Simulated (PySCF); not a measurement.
C3H10Si3, SMILES C[SiH2][SiH2]C#C[SiH3].

The structure is a stationary point at PBE0-D3(BJ)/def2-SVP. The structure was generated by enumeration, and PubChem lists no compound with its InChIKey, so it may never have been made. The values are those of a single conformer.

Two levels are set side by side: TDA-PBE/def2-SVPD (PySCF) and TDA-ωB97X/def2-SVPD (PySCF). Vertical, same geometry. The lowest singlet is HOMO→LUMO 57 %, HOMO→LUMO+1 39 % with PBE and HOMO→LUMO+1 51 %, HOMO−1→LUMO 14 %, HOMO−2→LUMO+1 14 % with the other functional; states are paired by order. Differences are taken from unrounded values.

```csv
quantity,TDA-ωB97X
lowest singlet excitation (eV),5.50
lowest triplet excitation (TDA) (eV),4.58
first bright state (f over 0.05) (eV),7.11
its oscillator strength,0.18
```

Question: What does TDA-PBE give, and how far is it from TDA-ωB97X? (Estimate from the structure and the level; the computed values follow.)

Answer: 
| quantity | TDA-PBE | TDA-PBE minus TDA-ωB97X |
|---|---|---|
| lowest singlet excitation (eV) | 5.04 | -0.45 |
| lowest triplet excitation (TDA) (eV) | 4.38 | -0.21 |
| first bright state (f over 0.05) (eV) | 5.32 | -1.79 |
| its oscillator strength | 0.09 | -0.09 |

Functionals without exact exchange tend to place singlet excitations lower, as here. Differences between two approximate levels are no errors against the true value.

Rough cost on one machine, each run with all the roots and properties that it gave: TDA-ωB97X against TDA-PBE about 5 times.
